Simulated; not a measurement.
Results of a calculation; reference values are marked as such.
Si+, configuration [Ne] 3s2 3d1 (not the ground configuration). Level of theory: non-relativistic Kohn-Sham, LDA (Slater exchange, Perdew-Zunger correlation), spin-polarised, spherical densities, point nucleus; open shells are filled with parallel spins first (a radial shooting solver on a logarithmic mesh with Libxc functionals).

Local quantities along the radius. ELF = 1/(1 + alpha^2) is the electron localisation function; alpha = (tau - tau_W)/tau_unif compares the Pauli kinetic energy density with that of the uniform gas (summed over spins).

r (bohr),ELF,alpha
0.005305,1.000,0.008919
0.006908,1.000,0.009474
0.008995,1.000,0.01025
0.01162,1.000,0.01132
0.01513,1.000,0.01294
0.0197,1.000,0.01541
0.02565,1.000,0.01936
0.03314,0.999,0.02583
0.04315,0.999,0.03804
0.05618,0.996,0.06296
0.07316,0.986,0.1204
0.09526,0.932,0.2707
0.1231,0.691,0.6683
0.1602,0.299,1.532
0.2086,0.215,1.910
0.2717,0.447,1.111
0.3509,0.747,0.5823
0.457,0.858,0.4070
0.595,0.854,0.4130
0.7748,0.677,0.6906
1.001,0.192,2.054
1.303,0.097,3.058
1.697,0.518,0.9646
2.21,0.629,0.7684
2.854,0.266,1.659
3.717,0.087,3.229
4.84,0.049,4.398
6.302,0.022,6.630
8.141,0.005,14.41
10.6,0.000,53.81

On this mesh the ELF has minima near r = 0.21, 1.1 bohr, which separate the shells, and maxima near 0.52 (0.87), 1.9 (0.68).

Time and hardware: the run behind this took 0.08 s of wall time on one thread of Arm Neoverse V2. The host was shared with other jobs, which can slow a run.
